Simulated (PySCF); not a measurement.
# Finite-field polarisability of Si⁺ (silicon, charge +1)

[Ne] 3s2 3p1, 2P determinant. Calculation: PySCF 2.14, in aug-cc-pVQZ-DK (7s6p4d3f2g, 84 functions); scalar relativity by spin-free X2C-1e. Frozen: [Ne]. Energy changes in a uniform field (μhartree):

```
axis  F (au)        HF       MP2      CCSD   CCSD(T)
   x  0.0032   -97.275   -94.834   -93.565   -93.522
   x  0.0064  -389.175  -379.423  -374.343  -374.171
   y  0.0031   -97.647   -95.466   -93.695   -93.675
   y  0.0062  -390.879  -382.158  -375.064  -374.985
```

By symmetry the remaining axis equals x.

(1) Derive α along x at CCSD(T) from the two fields.

(2) And the mean polarisability at each level?

## Answers

(1) With ΔE = −αF²/2 − γF⁴/24, α = −(16 ΔE(F) − ΔE(2F))/(6F²) = 18.26 bohr³.

(2) The components xx, yy, zz at CCSD(T) are 18.26, 19.49, 18.26, the third axis being equal by symmetry to one of the two computed. Means: HF 19.44, MP2 18.97, CCSD 18.68, CCSD(T) 18.67 bohr³.
